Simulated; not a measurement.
Problem. Coulomb parameter of the 5f shell of the nobelium ion No+ in the model configuration [Rn] 5f12.5 6d1.5 7s1, as a second difference U = [E(n + 0.25) + E(n - 0.25) - 2 E(n)] / (0.25)^2 with all orbitals relaxed. "Bare": the charge of the atom changes with n. "Screened": the 6d shell takes up the change at fixed total charge, which measures U(5f,5f) + U(6d,6d) - 2 U(5f,6d). Calculated with a radial shooting solver on a logarithmic mesh with Libxc functionals: scalar-relativistic Kohn-Sham, SCAN, spin-unpolarised, spherical densities, finite nucleus; meta-GGA in the generalised Kohn-Sham scheme; Fermi nuclear charge, rms radius 5.9 fm (estimated from 0.836 A^(1/3) + 0.57 fm). Estimate both.

Solution. U(bare) = 13.822 eV, U(screened by 6d) = 3.592 eV, against the Slater integral F0(5f,5f) = 24.787 eV with frozen orbitals.

Time and hardware: 5 timed runs behind this needed 0.15 to 0.16 s of wall time each (median 0.16 s), on one thread (processor not recorded).
